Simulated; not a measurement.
Results of a calculation; reference values are marked as such.
All-electron atom: He+ in 1s0.75 2s0.25 (fractional occupations, a model configuration). Level of theory: scalar-relativistic Kohn-Sham, B86b exchange with PBE correlation, spin-polarised, spherical densities, point nucleus; open shells are filled with parallel spins first (a radial shooting solver on a logarithmic mesh with Libxc functionals).

Normalised radial functions P(r) = r R(r), r in bohr:

| r | 1s up | 2s up | 2p up |
|---|---|---|---|
| 0.04491 | 0.2407 | 0.0695 | 0.0017 |
| 0.05441 | 0.2860 | 0.0826 | 0.0024 |
| 0.06646 | 0.3408 | 0.0983 | 0.0036 |
| 0.08053 | 0.4012 | 0.1156 | 0.0052 |
| 0.09758 | 0.4694 | 0.1351 | 0.0074 |
| 0.1192 | 0.5485 | 0.1574 | 0.0109 |
| 0.1444 | 0.6310 | 0.1805 | 0.0155 |
| 0.175 | 0.7180 | 0.2042 | 0.0221 |
| 0.212 | 0.8060 | 0.2274 | 0.0313 |
| 0.259 | 0.8937 | 0.2487 | 0.0445 |
| 0.3138 | 0.9671 | 0.2636 | 0.0618 |
| 0.3802 | 1.0217 | 0.2693 | 0.0848 |
| 0.4643 | 1.0490 | 0.2608 | 0.1163 |
| 0.5626 | 1.0379 | 0.2336 | 0.1549 |
| 0.6817 | 0.9842 | 0.1834 | 0.2024 |
| 0.8327 | 0.8821 | 0.1032 | 0.2611 |
| 1.009 | 0.7460 | -0.0006 | 0.3248 |
| 1.222 | 0.5867 | -0.1261 | 0.3923 |
| 1.493 | 0.4165 | -0.2688 | 0.4602 |
| 1.809 | 0.2693 | -0.4003 | 0.5139 |
| 2.192 | 0.1531 | -0.5053 | 0.5459 |
| 2.677 | 0.0728 | -0.5687 | 0.5502 |
| 3.244 | 0.0296 | -0.5636 | 0.5126 |
| 3.931 | 0.0096 | -0.4914 | 0.4333 |
| 4.801 | 0.0022 | -0.3687 | 0.3230 |
| 5.818 | 0.0004 | -0.2384 | 0.2120 |
| 7.049 | 0.0000 | -0.1277 | 0.1174 |
| 8.61 | 0.0000 | -0.0523 | 0.0508 |
| 10.43 | 0.0000 | -0.0169 | 0.0176 |

1s up: eigenvalue -46.373 eV, 0 radial nodes, <r> = 0.738 bohr, 90 % of the charge inside 1.32 bohr. 2s up: eigenvalue -8.225 eV, 1 radial node at r = 1.01 bohr, <r> = 3.41 bohr, 90 % of the charge inside 5.22 bohr. 2p up (empty): eigenvalue -7.302 eV, 0 radial nodes, <r> = 3.09 bohr, 90 % of the charge inside 4.99 bohr.

Time and hardware: the calculation behind this took 0.07 s of wall time on one thread (processor not recorded).
